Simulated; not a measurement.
Ts I, configuration [Rn] 5f14 6d10 7s1.5 7p5 6f0.5 (fractional occupations, a model configuration). Calculated with a radial shooting solver on a logarithmic mesh with Libxc functionals: scalar-relativistic Kohn-Sham, exchange-only LDA, spin-polarised, spherical densities, point nucleus; open shells are filled with parallel spins first (spin-orbit coupling, left out, can overturn this in heavy ions).

Unscreened Slater integrals over Kohn-Sham orbitals (cm^-1). They are taken over the spin-up orbitals.

integral,value
"F0(6f,6f)",6722.0
"F2(6f,6f)",4127.4
"F4(6f,6f)",2883.6
"F6(6f,6f)",2183.9
"F0(6f,7p)",7982.3
"F2(6f,7p)",119.60
"G2(6f,7p)",0.71361
"G4(6f,7p)",0.45000
"F0(6f,7s)",7982.4
"G3(6f,7s)",0.12785
"F0(6f,6d)",7982.4
"F2(6f,6d)",29.163
"F4(6f,6d)",0.36410
"G1(6f,6d)",0.091797
"G3(6f,6d)",0.053757
"G5(6f,6d)",0.037343
"F0(7p,7p)",72311
"F2(7p,7p)",39370
"F0(7p,7s)",83709
"G1(7p,7s)",38975
"F0(7p,6d)",88340
"F2(7p,6d)",30482
"G1(7p,6d)",12138
"G3(7p,6d)",10137
"F0(7s,7s)",107390
"F0(7s,6d)",120630
"G2(7s,6d)",40892
"F0(6d,6d)",146450
"F2(6d,6d)",78963
"F4(6d,6d)",53673

Derived for the open shells (J is the average intra-shell exchange parameter used in DFT+U). 7p: J = F2/5 = 7874 cm^-1. 6f: F4/F2 = 0.699, F6/F2 = 0.529, J = (286 F2 + 195 F4 + 250 F6)/6435 = 355.7 cm^-1.

The run behind this needed 0.66 s of wall time on one thread of Arm Neoverse N1. The host was shared, so the time is rough.
